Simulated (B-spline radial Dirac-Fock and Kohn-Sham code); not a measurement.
## Characteristic X-ray lines: Sg⁶¹⁺

System: the Sg⁶¹⁺ ion, configuration [Kr] 4d9 (predicted ground configuration).

Level of theory: Dirac-Fock energy differences between relaxed states, corrected for Breit and QED terms; a radial atomic solver. A line energy is the difference of two single-hole energies; the list is a selection of electric-dipole transitions between resolved j subshells. Correlation and solid-state effects are left out.

```tsv
line	energy (keV)	wavelength (Å)
Kβ2' (K-N3)	163.583	0.075793
Kβ2'' (K-N2)	162.951	0.076087
Kβ1 (K-M3)	158.498	0.078225
Kβ3 (K-M2)	156.564	0.079191
Kα1 (K-L3)	140.830	0.088038
Kα2 (K-L2)	132.958	0.093250
Lγ3 (L1-N3)	31.655	0.39167
Lγ2 (L1-N2)	31.024	0.39965
Lγ5 (L2-N1)	29.774	0.41641
Lβ3 (L1-M3)	26.570	0.46663
Lβ1 (L2-M4)	26.233	0.47263
Lβ4 (L1-M2)	24.636	0.50327
```

Values without a named source are computed, but for edge energies of neutral atoms, which are taken from tables.
